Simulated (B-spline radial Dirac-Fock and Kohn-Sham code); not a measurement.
Method: ΔSCF Dirac-Fock with Breit, self-energy and vacuum polarisation, finite nucleus, configuration average. Computed with a radial atomic solver. The model has no electron correlation.

Q: An atom or ion in its tabulated ground configuration has these computed binding energies (the last is its least bound level). Which is it?

```
level  binding energy (eV)
    K              97085.9
   L3              15573.1
   M1               5668.8
   M4               4253.9
   N1               2274.0
   N3               1963.5
 N6,7               1426.8
```

A: At³⁵⁺: Z = 85 with 50 electrons, [Kr] 4d10 4f4. The hydrogen-like estimate √(E/Ry) = 84.5 for the K level lies 0.5 below Z (screening lowers it, relativity raises it); the outermost level, at 1426.8 eV, fixes the charge.

Q: Identify the element and charge state from the binding energies below (tabulated ground configuration; the least bound level is included).

| level | binding energy (eV) |
| --- | --- |
| L2 | 15291.2 |
| M3 | 3538.2 |
| M4 | 3065.3 |
| M5 | 2968.7 |
| N1 | 1409.3 |
| N5 | 940.2 |
| N6,7 | 670.5 |

A: Tl²²⁺: Z = 81 with 59 electrons, [Kr] 4d10 4f13.
